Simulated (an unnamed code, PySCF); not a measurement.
Ga(F)2(OH)(SH2) (F2GaH3OS), SMILES S.[OH][Ga]([F])[F] (of its parts, which are bonded in the computed structure), neutral, multiplicity 1. Atoms are numbered in the order given.

```xyz
8

Ga     0.4046     0.1847    -0.3158
F      0.9758     1.5418     0.6350
F      1.1779    -1.3647    -0.0057
O     -0.2853     0.4621    -1.9368
H     -0.1886     1.3716    -2.2374
S     -1.7274    -0.6017     0.8204
H     -2.2610    -0.8221    -0.4040
H     -1.1652    -1.8315     0.8873
```
Charge 0, spin multiplicity 1.

The structure is a stationary point at PBE0-D3(BJ)/def2-SVP. One conformer was computed; it need not be the lowest.

Two levels are set side by side: PBE-D3(BJ)/def2-SVP (unnamed code) and PBE0-D3(BJ)/def2-SVP (unnamed code). Each level has its own optimised geometry; the coordinates shown are those of the second. Frequencies come from the Hessian of PySCF at each geometry. Differences are taken from unrounded values.

```json
[
 {"quantity": "mean bond length (Å)", "PBE0-D3(BJ)": "1.644", "PBE-D3(BJ)": "1.664", "PBE-D3(BJ) minus PBE0-D3(BJ)": "0.020"},
 {"quantity": "bond Ga1–F2 (Å)", "PBE0-D3(BJ)": "1.753", "PBE-D3(BJ)": "1.770", "PBE-D3(BJ) minus PBE0-D3(BJ)": "0.018"},
 {"quantity": "bond Ga1–F3 (Å)", "PBE0-D3(BJ)": "1.759", "PBE-D3(BJ)": "1.782", "PBE-D3(BJ) minus PBE0-D3(BJ)": "0.022"},
 {"quantity": "bond Ga1–O4 (Å)", "PBE0-D3(BJ)": "1.783", "PBE-D3(BJ)": "1.804", "PBE-D3(BJ) minus PBE0-D3(BJ)": "0.020"},
 {"quantity": "bond Ga1–S6 (Å)", "PBE0-D3(BJ)": "2.541", "PBE-D3(BJ)": "2.582", "PBE-D3(BJ) minus PBE0-D3(BJ)": "0.042"},
 {"quantity": "bond O4–H5 (Å)", "PBE0-D3(BJ)": "0.963", "PBE-D3(BJ)": "0.975", "PBE-D3(BJ) minus PBE0-D3(BJ)": "0.013"},
 {"quantity": "bond S6–H7 (Å)", "PBE0-D3(BJ)": "1.354", "PBE-D3(BJ)": "1.365", "PBE-D3(BJ) minus PBE0-D3(BJ)": "0.012"},
 {"quantity": "bond S6–H8 (Å)", "PBE0-D3(BJ)": "1.354", "PBE-D3(BJ)": "1.368", "PBE-D3(BJ) minus PBE0-D3(BJ)": "0.014"},
 {"quantity": "highest harmonic wavenumber (cm⁻¹)", "PBE0-D3(BJ)": "3915", "PBE-D3(BJ)": "3732", "PBE-D3(BJ) minus PBE0-D3(BJ)": "-183"},
 {"quantity": "mean harmonic wavenumber (cm⁻¹)", "PBE0-D3(BJ)": "870", "PBE-D3(BJ)": "836", "PBE-D3(BJ) minus PBE0-D3(BJ)": "-34"},
 {"quantity": "zero-point energy (kcal/mol)", "PBE0-D3(BJ)": "22.39", "PBE-D3(BJ)": "21.51", "PBE-D3(BJ) minus PBE0-D3(BJ)": "-0.89"}
]
```

GGA bonds tend to be longer and softer than those of functionals with exact exchange. Differences between two approximate levels are no errors against the true value.
